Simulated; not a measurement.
Reaction (substitution at a C–O bond): `FC(F)(F)C1=CC(C(F)(F)F)=[O+][Al-]([Cl])([Cl])[O]1` + `CB(O)F` → `C[B-]1(F)OC(C(F)(F)F)=CC(C(F)(F)F)=[O+]1` + `[OH][Al]([Cl])[Cl]`

Computed with an electronic-structure code on PBE0-D4/def2-TZVP structures; ΔE is electronic, products minus reactants. CCSD(T)/CBS adds triple-zeta CCSD(T) − MP2 to the extrapolated MP2 energy (def2 sets, frozen cores). DFT in def2-TZVPP. Each species was taken in one conformer, which may not be the lowest.

`FC(F)(F)C1=CC(C(F)(F)F)=[O+][Al-]([Cl])([Cl])[O]1`:

Cartesian coordinates in Å:
```
F -2.476 0.783 -1.900
C -2.378 1.084 -0.609
F -3.413 0.551 0.028
F -2.430 2.404 -0.479
C -1.070 0.558 -0.001
C -0.161 -0.126 -0.795
C 1.021 -0.597 -0.241
C 2.032 -1.354 -1.114
F 3.191 -0.707 -1.117
F 2.222 -2.572 -0.622
F 1.608 -1.467 -2.370
O 1.386 -0.471 0.960
Al 0.462 0.360 2.293
Cl 1.480 2.081 2.881
Cl -0.157 -1.051 3.698
O -0.945 0.816 1.227
H -0.372 -0.292 -1.839
```

`CB(O)F`:

Cartesian coordinates in Å:
```
C -0.761 0.680 0.012
B 0.329 -0.422 -0.149
O 1.356 -0.550 0.722
F 0.265 -1.282 -1.178
H -1.753 0.223 0.091
H -0.595 1.309 0.886
H -0.790 1.316 -0.878
H 1.949 -1.274 0.495
```

`C[B-]1(F)OC(C(F)(F)F)=CC(C(F)(F)F)=[O+]1`:

```xyz
20

C    -1.348    0.502    2.490
B    -1.149   -0.117    1.060
F    -2.124   -0.934    0.562
O     0.161   -0.950    0.997
C     0.830   -1.037   -0.070
C     1.935   -2.093   -0.025
F     1.416   -3.286    0.233
F     2.587   -2.158   -1.183
F     2.808   -1.792    0.931
C     0.654   -0.229   -1.180
C    -0.237    0.818   -1.022
C    -0.370    1.913   -2.081
F     0.004    3.082   -1.570
F    -1.630    2.008   -2.484
F     0.393    1.654   -3.140
O    -0.960    0.999   -0.003
H    -2.258    1.107    2.520
H    -0.513    1.139    2.793
H    -1.454   -0.289    3.237
H     1.256   -0.337   -2.066
```

`[OH][Al]([Cl])[Cl]`:

```xyz
5

O     0.549    0.604    1.045
Al   -0.035   -0.048   -0.386
Cl    0.709    0.675   -2.178
Cl   -1.474   -1.550   -0.389
H     0.252    0.320    1.908
```

| level | ΔE (eV) |
| --- | --- |
| LDA (SPW92) | 1.16 |
| r2SCANh-D4 | 1.35 |
| RPA@PBE/def2-TZVPP | 1.24 |
| HF/def2-SVP | 1.73 |

Task: What does CCSD(T)/CBS give? (Best estimate.)

Result: the program gave: +1.32 eV. The listed levels differ from it by -0.16, 0.03, -0.08, 0.41 eV.

Largest T1 diagnostic among the species: 0.015.

At CCSD(T), def2-SVP lies +0.15 eV from the extrapolated value and def2-TZVPP −0.04 eV. From PBE to PBE0 (25 % exact exchange), in def2-TZVPP and without D4, ΔE moves by +0.07 eV.

CCSD(T)/CBS has its own doubt, a few kJ/mol and more with outer-core shells, so smaller differences from it don't rank the levels.

Wall-clock times of runs on species here (5 to 20 atoms): PBE0-D4/def2-TZVPP single point (4 runs), 1.8 to 7 s each on 2 to 11 threads, plus one NVIDIA H100 GPU for 2 of the runs; CCSD(T)/def2-SVP single point (4 runs), 0.8 to 9.5 s each on 2 to 11 threads, plus one NVIDIA H100 GPU for 2 of the runs; PBE0-D4/def2-TZVP relaxation (4 runs), 13 to 83 s each on 2 to 11 threads, plus one NVIDIA H100 GPU for 2 of the runs; CCSD(T)/def2-TZVPP single point (4 runs), 20 s to 1.9 min each on 2 to 11 threads, plus one NVIDIA H100 GPU for 2 of the runs. They ran on AMD EPYC 7R13 or Arm Neoverse V1 (where recorded). Some hosts were shared, so the times are rough. The program was a development build.
